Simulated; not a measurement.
Reactions of C$_{3}$H$_{7}$NO$_{2}$ (`COC=C(N)O`).

Calculated with an electronic-structure code (gas phase, PBE0-D4/def2-TZVP geometries, no zero-point term in ΔE). CCSD(T)/CBS is the MP2 limit (def2-TZVPP, def2-QZVPP) plus CCSD(T) − MP2 in def2-TZVPP, frozen cores. This one scheme is used for every species, atoms too. For atomizations the MP2-based limit and the directly extrapolated one differ by several kJ/mol either way, and by 10 to 25 for some Ge, Se and Sn compounds, so smaller differences from it don't rank the levels. Double bonds are as drawn, so ΔE can hold a change between cis and trans. Functionals use def2-TZVPP. Open shells (•) are unrestricted, without spin–orbit coupling. Spin–orbit coupling would lower the free atoms: a little for C, O. One conformer a species, not always the lowest.

```
                                                                  reaction  B2PLYP (kcal/mol)  CCSD(T)/CBS(def2) (kcal/mol)
                                     `CO/C=C(/N)O` + H₂ → `CO/C=C/N` + H₂O              -15.3                         -16.5
`CO/C=C(/N)O` + `B1[NH][AlH][SiH2]1` → `C[N]1B[SiH2][AlH]1` + `N/C(O)=C\O`               -0.6                          -1.8
                                `CO/C=C(/N)O` + H–F → `N/C(O)=C\F` + CH₃OH                6.2                           8.0
           `CO/C=C(/N)O` + `O[Si](O)(F)F` → `CO[Si](O)(F)F` + `N/C(O)=C\O`                4.5                           4.2
                                `CO/C=C(/N)O` + CH₄ → `C/C=C(\N)O` + CH₃OH               -3.4                          -5.0
                                     `CO/C=C(/N)O` + H₂ → `CO/C=C/O` + NH₃              -10.8                         -11.1
                                               `CO/C=C(/N)O` → `CC(O)NC=O`              -30.2                         -29.7
                          `CO/C=C(/N)O` → `[CH2]` (triplet) + `N/C(O)=C\O`               94.0                          94.9
                                   `CO/C=C(/N)O` → 3 C• + 7 H• + N• + 2 O•             1215.0                        1225.8
                                   `CO/C=C(/N)O` + H₂O → `COC=C(O)O` + NH₃                2.5                           3.5
```

Largest T1 diagnostic: 0.015, for `B1[NH][AlH][SiH2]1`.

Wall times of runs on species here (2 to 13 atoms): PBE0-D4/def2-TZVPP single point (19 runs), 0.05 to 3.8 s each on 2 to 4 threads; CCSD(T)/def2-QZVPP single point (7 runs), 0.15 to 87 s each on 2 threads; PBE0-D4/def2-TZVP relaxation (19 runs), 0.15 s to 1.7 min each on 2 to 4 threads; MP2/def2-QZVPP single point (12 runs), 13 to 33 s each on 2 to 4 threads; PBE0-D4/def2-TZVP vibrational analysis (15 runs), 0.15 s to 3.2 min each on 2 to 4 threads; CCSD(T)/def2-TZVPP single point (19 runs), 0.1 s to 5.5 min each on 2 to 4 threads. They ran on various AMD EPYC, Arm Neoverse and Intel Xeon processors (where recorded). Some hosts were shared with other jobs. The program was a development build.
